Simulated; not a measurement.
Polarisabilities and homonuclear dispersion coefficients (atomic units). Level of theory: scalar-relativistic Kohn-Sham, LDA (Slater exchange, Perdew-Wang correlation), spin-unpolarised, spherical densities, finite nucleus; Fermi nuclear charge, rms radius of each element as measured or else 0.836 A^(1/3) + 0.57 fm (a radial shooting solver on a logarithmic mesh with Libxc functionals). Response by self-consistent Sternheimer equations with the Hartree and adiabatic LDA kernel, the relativistic mass of each level held fixed and spin-orbit coupling left out. For heavy and open-shell atoms this level of theory can miss by tens of per cent. "Uncoupled" leaves out the induced potential. Quadrupole and octupole values are given only where no p, d or f shell is open.

species      configuration  alpha1 (bohr^3)  alpha1, uncoupled     C6  recommended alpha1
Pa        [Rn] 5f2 6d1 7s2            156.9               3508   2655          154 +/- 20
Cf           [Rn] 5f10 7s2            117.6              217.7   1688          122 +/- 20
Ni+               [Ar] 3d9            9.222              12.53  32.44                   -
Nb            [Kr] 4d4 5s1            97.62              183.0   1103            98 +/- 8
Cs3+     [Kr] 4d10 5s2 5p4            8.862              15.00  54.60                   -
Tm3+             [Xe] 4f12            4.842              9.686  24.64                   -

Recommended values: Schwerdtfeger and Nagle, table of static dipole polarisabilities (2023 update), measured or computed.

Beside tabulated values, note that spin-unpolarised runs miss the spin-polarisation part of the exchange energy of open shells.

Timing: 6 timed runs behind this took 0.41 to 1.4 s of wall time each (median 0.75 s), on one thread (processor not recorded).
